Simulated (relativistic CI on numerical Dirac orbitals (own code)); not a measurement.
# Hyperfine structure of Pa⁶⁶⁺, mass number 231

Computed by Dirac-Coulomb-Breit CI, orbitals from a KLI potential per configuration, model QED (radiative potential, 1s self-energy scaled to tabulated hydrogen-like ionisation energies), unscaled Slater integrals (own radial code, finite nucleus).

Configuration list (outside the closed core [Ne]): 3s2 3p6 3d7, 3s2 3p5 3d8, 3s2 3p4 3d9, 3s 3p6 3d8, 3p6 3d9, 3s 3p5 3d9, 3s2 3p6 3d6 4s, 3s2 3p6 3d6 4p, 3s2 3p4 3d8 4s, 3s2 3p6 3d6 4d, 3s2 3p4 3d8 4p, 3s2 3p5 3d7 4s, 3s2 3p6 3d6 4f, 3s2 3p5 3d7 4p, 3s2 3p6 3d5 4s2, 3s 3p6 3d7 4s. Levels of other configurations are missing.

Nuclear spin I = 3/2, μ = 1.99 μN, Q = -1.72 b (tables of Stone and Pyykkö). The electronic factors are computed for point nuclear moments, without core polarisation or the Bohr-Weisskopf and QED corrections.

```csv
Level,E (cm⁻¹),A (GHz),B (GHz)
3s2 3p6 3d7 4F_9/2,0,111.1,-17.4
3s2 3p6 3d7 2D_5/2,225766,111.5,-18.2
3s2 3p6 3d7 4F_7/2,1458595,126.7,-78.1
3s2 3p6 3d7 4P_5/2,1594858,40.21,223
3s2 3p6 3d7 2P_1/2,1601702,-66,
3s2 3p6 3d7 2H_11/2,1607014,160.1,501
3s2 3p6 3d7 2F_7/2,1695174,170.6,89.1
3s2 3p6 3d7 2F_5/2,1734807,175.1,-59.6
```

Levels with J = 0, under 50 % of one LS term, or S terms without an open s electron are left out. Small factors come from cancelling terms and can be off by tens of per cent or more.

At this charge energies of transitions that change n are usually good to better than 1 %, and those within a shell (Δn = 0) to a few per cent.

**Question.** Give the hyperfine levels of 3s2 3p6 3d7 4F_9/2 relative to its centre of gravity.

**Answer.** With K = F(F + 1) − I(I + 1) − J(J + 1), E = AK/2 + B[¾K(K + 1) − I(I + 1)J(J + 1)]/[2I(2I − 1)J(2J − 1)]: F = 3: -924.9, F = 4: -468.7, F = 5: 90.62, F = 6: 745.9 GHz.

LS names give the leading component of a level, which can be under half, so a name can repeat, a term be missing and a line seem to break the LS rules.

Cost: the run behind this took 1.1 s of wall time on one thread (processor not recorded).
